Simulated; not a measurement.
Species: Mg IV. Configuration: [He] 2s2 2p5 (the NIST ground configuration). Calculated with a radial shooting solver on a logarithmic mesh with Libxc functionals: scalar-relativistic Kohn-Sham, exchange-only B88, spin-polarised, spherical densities, point nucleus; open shells are filled with parallel spins first.

Local quantities along the radius. ELF = 1/(1 + alpha^2) is the electron localisation function; alpha = (tau - tau_W)/tau_unif compares the Pauli kinetic energy density with that of the uniform gas (summed over spins). tau is taken from the large components.

```
   r/bohr * ELF (the largest magnitude, 1, reaches the edge; | marks zero)
 0.005656 |                                                      *
 0.006225 |                                                      *
 0.006908 |                                                      *
 0.007665 |                                                      *
 0.008437 |                                                      *
 0.009362 |                                                      *
  0.01031 |                                                      *
  0.01143 |                                                      *
  0.01269 |                                                      *
  0.01397 |                                                      *
   0.0155 |                                                      *
  0.01706 |                                                      *
  0.01893 |                                                      *
    0.021 |                                                      *
  0.02312 |                                                      *
  0.02565 |                                                      *
  0.02824 |                                                      *
  0.03133 |                                                      *
  0.03477 |                                                      *
  0.03827 |                                                      *
  0.04246 |                                                      *
  0.04674 |                                                      *
  0.05186 |                                                      *
  0.05755 |                                                      *
  0.06335 |                                                      *
  0.07029 |                                                      *
  0.07737 |                                                      *
  0.08585 |                                                     *
  0.09526 |                                                     *
   0.1049 |                                                    *
   0.1164 |                                                   *
   0.1291 |                                               *
   0.1421 |                                         *
   0.1577 |                                *
   0.1736 |                      *
   0.1926 |               *
   0.2137 |          *
   0.2352 |         *
    0.261 |          *
   0.2873 |             *
   0.3188 |                    *
   0.3538 |                            *
   0.3894 |                                   *
   0.4321 |                                        *
   0.4756 |                                           *
   0.5278 |                                             *
   0.5856 |                                              *
   0.6446 |                                               *
   0.7153 |                                              *
   0.7873 |                                              *
   0.8736 |                                            *
   0.9694 |                                          *
    1.067 |                                      *
    1.184 |                                *
    1.303 |                         *
    1.446 |                *
    1.605 |        *
    1.766 |   *
     1.96 | *
    2.157 |*
    2.394 *
```

On this mesh the ELF has minima near r = 0.24 bohr, which separate the shells, and maxima near 0.64 (0.87).

Run time: the run behind this took 0.12 s of wall time on one thread of Arm Neoverse N1. The host was shared with other jobs.
